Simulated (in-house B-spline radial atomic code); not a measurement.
## Binding energies in Rn IV (Rn3+)

NIST's tabulated ground configuration is [Xe] 4f14 5d10 6s2 6p3; each binding energy is the energy of the ion with one electron taken from that subshell, relaxed, less that of the parent. Level of theory: Dirac-Hartree-Fock, average of configuration, Fermi nucleus of rms radius 5.6915 fm; calculated with a radial B-spline atomic code at the basis-set limit. Energies include first-order Breit, QED and recoil terms.

```json
{"subshell": "1s", "X-ray name": "K", "binding energy (eV)": "98432", "-ε (eV)": "99111.6", "relaxation (eV)": "97.7"}
{"subshell": "2s", "X-ray name": "L1", "binding energy (eV)": "18095.2", "-ε (eV)": "18230.7", "relaxation (eV)": "58.1"}
{"subshell": "3s", "X-ray name": "M1", "binding energy (eV)": "4523.1", "-ε (eV)": "4571.4", "relaxation (eV)": "32.1"}
{"subshell": "3d3/2", "X-ray name": "M4", "binding energy (eV)": "3054.7", "-ε (eV)": "3094.9", "relaxation (eV)": "34.3"}
{"subshell": "3d5/2", "X-ray name": "M5", "binding energy (eV)": "2926.7", "-ε (eV)": "2964.0", "relaxation (eV)": "33.4"}
{"subshell": "4s", "X-ray name": "N1", "binding energy (eV)": "1138.5", "-ε (eV)": "1155.9", "relaxation (eV)": "13.6"}
{"subshell": "4d3/2", "X-ray name": "N4", "binding energy (eV)": "604.9", "-ε (eV)": "618.0", "relaxation (eV)": "12.3"}
{"subshell": "4d5/2", "X-ray name": "N5", "binding energy (eV)": "575.7", "-ε (eV)": "587.8", "relaxation (eV)": "11.9"}
{"subshell": "4f5/2", "X-ray name": "N6", "binding energy (eV)": "269.9", "-ε (eV)": "281.8", "relaxation (eV)": "12.2"}
{"subshell": "4f7/2", "X-ray name": "N7", "binding energy (eV)": "263.1", "-ε (eV)": "274.6", "relaxation (eV)": "12.0"}
{"subshell": "5s", "X-ray name": "O1", "binding energy (eV)": "255.4", "-ε (eV)": "260.3", "relaxation (eV)": "4.1"}
{"subshell": "5d3/2", "X-ray name": "O4", "binding energy (eV)": "88.16", "-ε (eV)": "90.76", "relaxation (eV)": "2.61"}
{"subshell": "5d5/2", "X-ray name": "O5", "binding energy (eV)": "83.71", "-ε (eV)": "86.07", "relaxation (eV)": "2.44"}
{"subshell": "6s", "X-ray name": "P1", "binding energy (eV)": "55.89", "-ε (eV)": "56.54", "relaxation (eV)": "0.54"}
{"subshell": "6p", "X-ray name": "-", "binding energy (eV)": "39.04", "-ε (eV)": "39.42", "relaxation (eV)": "0.34"}
```

Relaxation = -ε minus the binding energy without Breit, QED and recoil terms.

Emission lines follow as differences of binding energies, with λ = 12398.42 eV·Å / E:

| line | holes | energy (eV) | wavelength (Å) |
| --- | --- | --- | --- |
| M5-N7 | 3d5/2 → 4f7/2 | 2663.6 | 4.6548 |
| M4-N6 | 3d3/2 → 4f5/2 | 2784.8 | 4.4522 |

**Question.** What does it cost to remove both a 3d5/2 and a 6p electron?

**Answer.** 2978.7 eV, which is 12.94 eV more than the two single binding energies together.

**Question.** What does it cost to remove both a 3s and a 4f5/2 electron?

**Answer.** 4836.2 eV, which is 43.18 eV more than the two single binding energies together.

**Question.** What does it cost to remove both a 1s and a 5d3/2 electron?

**Answer.** 98542 eV, which is 21.59 eV more than the two single binding energies together.

Cost: 36 timed runs behind this took 1.6 to 2.2 s of wall time each (median 1.6 s), on one thread (processor not recorded).
